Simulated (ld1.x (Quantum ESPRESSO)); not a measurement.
Pt (Z = 78): PAW pseudisation with PBE, non-relativistic reference atom.

```
Element                 : Pt
Generator               : ld1.x (Quantum ESPRESSO) 7.5
Type                    : PAW
Functional              : PBE
Relativity              : non-relativistic
Frozen core             : [Kr] 4d10
Valence charge          : 32
Reference configuration : 4f14 5s2 5p6 5d9 6s1 6p0
Partial waves           : 5s (bound): rcut 1.55, rcutus 1.85 bohr; 6s (bound): rcut 1.55, rcutus 1.85 bohr; 5p (bound): rcut 1.50, rcutus 1.95 bohr; 6p (bound, empty): rcut 1.50, rcutus 1.95 bohr; 5d (bound): rcut 1.90, rcutus 2.15 bohr; 5d channel at 0.2 Ry: rcut 1.90, rcutus 2.15 bohr; 4f (bound): rcut 0.60, rcutus 0.75 bohr; 4f channel at -5.65 Ry: rcut 0.60, rcutus 0.75 bohr
Local potential         : all-electron potential smoothed inside 1.75 bohr (lloc = -1)
Core correction         : Bessel-smoothed model core inside 0.80 bohr
Augmentation charge     : BESSEL, radius 0.55 bohr
```

All-electron outer shells of the reference configuration (PBE, non-relativistic, ld1.x):

| shell | level (eV) | outermost node (bohr) | outermost maximum (bohr) |
| --- | --- | --- | --- |
| 4p | -482.12 | 0.23 | 0.43 |
| 4d | -310.75 | 0.21 | 0.42 |
| 4f | -82.22 | – | 0.38 |
| 5s | -80.05 | 0.54 | 0.96 |
| 5p | -51.04 | 0.55 | 1.02 |
| 5d | -7.22 | 0.58 | 1.24 |
| 6s | -4.10 | 1.27 | 2.73 |
| 6p | -0.87 | 1.42 | 3.98 |

What the tests gave:

- Configuration tests: test run stopped at test 5 of 7 (negative rho), 1 before it not solved; not counted: 4f14 5s2 5p6 5d7 6s0 6p0 (pseudo-atom not self-consistent, printed error -3508 eV)
- Lowest eigenvalue of the overlap operator: -0.53 (p channel); it is negative, so in a basis up to 400 Ry S is not positive definite and the file is unfit for use

The ghost test of this file was not conclusive. Its overlap operator is not positive definite in a basis up to 400 Ry (lowest eigenvalue p -0.53), so the file is unfit for use: the generalised eigenproblem breaks down once the basis is large enough, and its test numbers describe a broken file.

Generation and tests took about 3.6 s on one core of a shared server CPU.
